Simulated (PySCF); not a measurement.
Magnetic shielding above rings: a mixed set.

NICS is the negative of the GIAO shielding at a point without a nucleus: at the ring centre (0) and 1 Å above and below it (1); zz is the component along the ring normal. Level: GIAO PBE0/pcSseg-1 (PySCF, non-relativistic, gas phase) on the GFN2-xTB geometries, one conformer each. Atom numbers follow the mapped SMILES.

Task: Order these rings by mean NICS(1)zz, lowest (most negative) first (ppm).
A. ring Si2–C3–Si7–N8 in `[CH3:1][Si@@H:2]1[C@H:3]([CH2:4][C:5]#[N:6])[SiH2:7][N:8]1[SiH3:9]`
B. ring C2–C3–C4–C5–C7–N10 in `[CH3:1][c:2]1[cH:3][cH:4][c:5]([NH2:6])[c:7]([S:8][SiH3:9])[n:10]1`
C. ring C4–C5–C6 in `[CH3:1][O:2][CH2:3][C@@H:4]1[CH:5]=[C:6]1[SiH2:7][CH2:8][Cl:9]`
D. ring C3–C4–C5–C6–N7–C8 in `[NH2:1][CH2:2][c:3]1[cH:4][cH:5][cH:6][n:7][c:8]1[S:9][SiH3:10]`
E. ring C4–C5–C6–N9–N10 in `[CH2:1]=[CH:2][CH2:3][c:4]1[cH:5][c:6]([S:7][SiH3:8])[n:9][nH:10]1`
F. ring C3–C4–C5–Si8–C9 in `[CH3:1][O:2][C:3]1=[CH:4][C@@H:5]([CH2:6][Cl:7])[SiH2:8][CH2:9]1`
G. ring C3–C4–C5–N9–N10 in `[CH2:1]=[CH:2][c:3]1[cH:4][c:5]([S:6][SiH2:7][CH3:8])[n:9][nH:10]1`

Result: E (-26.3), G (-25.1), D (-23.6), B (-21.5), C (-17.0), F (-3.5), A (3.0).

| SMILES | ring | NICS(0) | NICS(1) | NICS(1)zz | HOMA | rms pucker (Å) | ring atoms with four or more neighbours |
| --- | --- | --- | --- | --- | --- | --- | --- |
| C=CCc1cc(S[SiH3])n[nH]1 | 5-membered ring with 2 N; formal bonds all aromatic | -11.9 | -10.8 | -26.3 | 0.94 | 0.00 | 0 |
| C=Cc1cc(S[SiH2]C)n[nH]1 | 5-membered ring with 2 N; formal bonds all aromatic | -11.4 | -10.5 | -25.1 | 0.96 | 0.00 | 0 |
| NCc1cccnc1S[SiH3] | 6-membered ring with N; formal bonds all aromatic | -6.7 | -10.0 | -23.6 | 0.98 | 0.00 | 0 |
| Cc1ccc(N)c(S[SiH3])n1 | 6-membered ring with N; formal bonds all aromatic | -7.4 | -9.6 | -21.5 | 0.98 | 0.00 | 0 |
| COC[C@@H]1C=C1[SiH2]CCl | 3-membered carbocycle; formal bonds 1 double, 2 single | -29.1 | -8.1 | -17.0 | – | 0.00 | 1 |
| COC1=C[C@@H](CCl)[SiH2]C1 | 5-membered ring with Si; formal bonds 1 double, 4 single | -4.4 | -3.4 | -3.5 | – | 0.06 | 3 |
| C[Si@@H]1[C@H](CC#N)[SiH2]N1[SiH3] | 4-membered ring with N and 2 Si; formal bonds all single | -3.2 | -1.6 | 3.0 | – | 0.01 | 3 |

NICS(0) gives another order. The isotropic NICS(1) gives the same order. HOMA uses Krygowski's 1993 parameters; it is left out where a ring has a four-coordinate atom, a triple bond, no multiple bond or a kind of bond without parameters. NICS(1) and NICS(1)zz are means over the two faces.

Run times: 7 timed runs behind this (PBE0/pcSseg-1 NMR shielding; inputs of 20 to 21 atoms) took 63 s to 2.1 min of wall time each (median 98 s), on one thread of various Arm Neoverse and Intel Xeon processors. The hosts were shared, so the times are rough.
